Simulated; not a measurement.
Species: Db V. Configuration: [Rn] 5f14 6d1 (the NIST ground configuration).

Calculated with a radial shooting solver on a logarithmic mesh with Libxc functionals: scalar-relativistic Kohn-Sham, BLYP, spin-unpolarised, spherical densities, finite nucleus; Fermi nuclear charge, rms radius 5.96 fm (estimated from 0.836 A^(1/3) + 0.57 fm).

Energy parts (eV):
| part | energy |
|---|---|
| total | -1073400.58 |
| kinetic | 1351049.94 |
| electron-nucleus | -2794423.56 |
| Hartree | 386397.17 |
| exchange-correlation | -16424.13 |

Orbitals (lengths in bohr, moments of r in powers of bohr; r(max) is where P^2 peaks):
orbital  occ.  eigenvalue (eV)      <r^2>    r(max)
1s          2        -161680.6  0.0001756  0.006214
2s          2        -31941.80   0.002575   0.03880
2p          6        -25045.52   0.002515   0.03476
3s          2        -8424.674    0.01660    0.1112
3p          6        -6564.405    0.01900    0.1176
3d         10        -5273.775    0.01606   0.09688
4s          2        -2338.509    0.07468    0.2463
4p          6        -1734.595    0.09125    0.2703
4d         10        -1242.751    0.09842    0.2727
4f         14        -761.7419    0.09105    0.2315
5s          2        -590.5185     0.2969    0.4961
5p          6        -393.6633     0.3898    0.5604
5d         10        -220.8402     0.5162    0.6208
5f         14         -62.9923     0.9447    0.7215
6s          2        -123.3228      1.364     1.021
6p          6         -75.7535      2.147     1.243
6d          1         -38.1430      4.378     1.682
7s          0         -38.0525      7.032     2.335
7p          0         -27.5840      10.98     2.962

The highest occupied level is 6d at -38.143 eV. The electron density at the nucleus is 2.137e+07 e/bohr^3 (large components only). The density falls to 0.001 e/bohr^3 at r = 3.27 bohr.

Run time: the calculation behind this needed 0.2 s of wall time on one thread (processor not recorded).
